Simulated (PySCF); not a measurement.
PySCF was given this input:
```python
from pyscf import gto, scf, dft

mol = gto.M(
    atom='''
O    -0.465291    1.412206   -0.070958
S    -0.016267   -0.025673   -0.002457
O    -0.361073   -0.829278   -1.162329
O    -0.689353   -0.828607    1.003637
O     1.462984    0.162450    0.221684
H    -1.389015    1.659602   -0.211037
H     2.071144   -0.582999    0.314089
''',
    basis='aug-cc-pvdz',
    charge=1,
    spin=1,
    verbose=4,
)

mf = dft.UKS(mol)
mf.xc = 'pbe'
mf.kernel()
mf.analyze()
```

### Question
What does this run give for the nuclear repulsion energy, number of basis functions, <S^2>, HOMO energy, total energy?

### Answer

The nuclear repulsion energy is 292.6489 Eh and the number of basis functions comes out as 137. The <S^2> is 0.754, the HOMO energy is -14.66 eV and the total energy is -699.3878 Eh.

These values belong to the state on which the SCF converged, which isn't shown to be the lowest.

### Question
Roughly what does it cost on one core?

### Answer
very roughly 12 core-seconds.
